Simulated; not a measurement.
Cost and result up the ladder for GaMe2(nacnacH) (C5H11GaN2) (19 atoms). The state is a singlet with charge 0. Geometry: PBE0-D4/def2-SVP.

Cartesian coordinates in Å:
```
C 1.190 2.081 0.680
C -1.625 0.430 1.865
C 0.932 -1.945 -0.537
C 0.318 -1.737 -1.777
C -0.479 -0.627 -2.078
Ga -0.109 0.588 0.602
N 0.868 -1.148 0.506
N -0.759 0.371 -1.270
H 1.975 1.961 -0.084
H 1.682 2.141 1.664
H 0.697 3.052 0.507
H -2.258 -0.438 1.620
H -2.262 1.329 1.849
H -1.271 0.305 2.902
H 1.384 -1.487 1.311
H 1.524 -2.867 -0.434
H 0.462 -2.489 -2.552
H -0.909 -0.596 -3.090
H -1.360 1.076 -1.685
```

The program on 4 threads of Arm Neoverse V1 on a shared host. Times are rough, and most runs start from the orbitals of an earlier one. PBE0-D4/def2-TZVP serves as the yardstick here, not as an exact answer. Differences are given only for rows in sets of like size (and for xTB, whose basis is part of the method), since another set adds its own error. Binding counts from free atoms at the same level (C triplet, Ga doublet, N quartet, H doublet; other spins of the atoms weren't run), without zero-point energy or a counterpoise term.

HSE06 is defined as in plane-wave codes, on full-range PBE exchange. Correlated methods freeze 16 core orbitals; core or outer-core shells of Ga are correlated, in sets that lack core-valence functions.

Correlated methods converge slowly with the basis.

```json
{"level": "PBE-D4/def2-SVP", "functions": "185", "wall time": "3.1 s"}
{"level": "PBE0-D4/def2-SVP", "functions": "185", "wall time": "5 s"}
{"level": "revPBE-D4/def2-TZVP", "functions": "331", "wall time": "6.5 s"}
{"level": "PBE-D4/def2-TZVP (with forces)", "functions": "331", "wall time": "7.5 s"}
{"level": "PBE0-D4/def2-TZVP", "functions": "331", "wall time": "12 s"}
{"level": "r2SCAN-D4/def2-TZVP", "functions": "331", "wall time": "13 s"}
{"level": "HSE06-D4/def2-TZVP", "functions": "331", "wall time": "13 s"}
{"level": "MP2/def2-TZVP", "functions": "331", "wall time": "13 s"}
```

Estimate what each level gives for the binding energy per atom (eV).


| level | binding energy per atom (eV) | difference from PBE0-D4/def2-TZVP (eV) |
| --- | --- | --- |
| PBE-D4/def2-SVP | 4.26 | – |
| PBE0-D4/def2-SVP | 4.19 | – |
| revPBE-D4/def2-TZVP | 4.12 | -0.02 |
| PBE-D4/def2-TZVP (with forces) | 4.22 | 0.08 |
| PBE0-D4/def2-TZVP | 4.14 | 0.00 |
| r2SCAN-D4/def2-TZVP | 4.12 | -0.02 |
| HSE06-D4/def2-TZVP | 4.15 | 0.00 |
| MP2/def2-TZVP | 4.03 | -0.11 |
